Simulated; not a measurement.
Stepwise reaction of `O=C=[N][SnH2][F]` with hydrogen fluoride, as a gas-phase model of exchange steps in deposition or etching. ΔE in kJ/mol.

Isolated molecules relaxed with PBE0-D4/def2-TZVP; ΔE leaves out vibrations. CCSD(T)/CBS is the MP2 limit (def2-TZVPP, def2-QZVPP) plus CCSD(T) − MP2 in def2-TZVPP, frozen cores. This one scheme is used for every species. Functionals use def2-TZVPP. B3LYP here is the variant with VWN-RPA as its local correlation; programs differ in this. def2 core potentials past Kr. For Sn outer-core shells are correlated without core-valence functions, which leaves a few kJ/mol of doubt a bond. Each species was taken in one conformer, which may not be the lowest.

```tsv
step	reaction	PBE-D4	B3LYP-D4	ωB97M-V	CCSD(T)/CBS
1	`O=C=[N][SnH2][F]` + H–F → `O=C=[N][SnH]([F])[F]` + H₂	-35.1	-35.8	-33.4	-33.5
```

(1) Give the row of step 2, `O=C=[N][SnH]([F])[F]` + H–F → `O=C=[N][Sn]([F])([F])[F]` + H₂. (Estimate.)

(2) By hand: ΔE of the 2 steps together at CCSD(T)/CBS.

Answers

(1) The calculation gave: 
| step | reaction | PBE-D4 | B3LYP-D4 | ωB97M-V | CCSD(T)/CBS |
| --- | --- | --- | --- | --- | --- |
| 2 | `O=C=[N][SnH]([F])[F]` + H–F → `O=C=[N][Sn]([F])([F])[F]` + H₂ | -8.8 | -8.5 | -7.0 | -8.3 |

(2) (-33.5) + (-8.3) = -41.8 kJ/mol, or -20.9 kJ/mol a step.

In ΔE each step is higher than the one before. All are downhill at CCSD(T)/CBS. PBE-D4 differs from CCSD(T)/CBS by -1.6 to -0.5 kJ/mol a step. Isolated molecules leave out the surface, adducts and barriers. Largest T1 diagnostic: 0.016.

Wall times of runs on species here (2 to 7 atoms): CCSD(T)/def2-QZVPP single point (2 runs), 0.15 to 0.75 s each on 2 threads; PBE0-D4/def2-TZVP vibrational analysis (5 runs), 0.15 s to 2.2 min each on 2 to 4 threads, plus one NVIDIA H100 GPU for one of the runs. They ran on AMD EPYC 7R13 or Arm Neoverse V2 (where recorded). Some hosts and some GPUs were shared, so the times are rough. The program was a development build.
